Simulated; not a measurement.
Species: Ac. Configuration: [Rn] 6d1 7s2. All-electron calculation, Dirac Kohn-Sham, PBE, spin-unpolarised, spherical densities, point nucleus; open shells are shared between the two j in proportion to 2j + 1. Program: a radial shooting solver on a logarithmic mesh with Libxc functionals.

Radial electron density D(r) = 4 pi r^2 rho(r):

r (bohr),D(r) (e/bohr)
0.000662,11.07
0.0007769,13.83
0.0009117,17.22
0.00107,21.34
0.001256,26.32
0.001473,32.28
0.001743,39.69
0.002045,47.94
0.0024,57.37
0.002817,67.90
0.003305,79.34
0.003879,91.35
0.004552,103.4
0.005342,114.7
0.006268,124.4
0.007356,131.5
0.008633,135.3
0.01013,135.3
0.01198,131.7
0.01406,126.2
0.0165,121.1
0.01937,119.3
0.02273,123.4
0.02667,134.1
0.0313,149.2
0.03673,163.6
0.0431,170.8
0.05058,166.7
0.05936,153.7
0.06965,140.5
0.08174,137.7
0.09669,148.7
0.1135,162.2
0.1332,161.8
0.1563,141.1
0.1834,113.0
0.2152,98.81
0.2525,105.2
0.2963,115.8
0.3478,109.9
0.4081,85.40
0.4789,58.21
0.562,42.03
0.6595,36.23
0.7802,31.99
0.9156,25.13
1.074,17.57
1.261,12.19
1.48,9.179
1.736,7.128
2.038,5.152
2.391,3.360
2.806,2.101
3.293,1.398
3.864,1.013
4.535,0.7215
5.364,0.4383
6.295,0.2237
7.387,0.09238
8.669,0.03023
10.17,0.007568
11.94,0.001410
14.01,0.0001935

D(r) has 4 maxima, at r = 0.00935, 0.0441, 0.123, 0.308 bohr, and minima at 0.0189, 0.0779, 0.220 bohr, inside which lie 2.05, 10.93, 30.20 electrons.

Time and hardware: the run behind this needed 0.28 s (wall time) on one thread (processor not recorded).
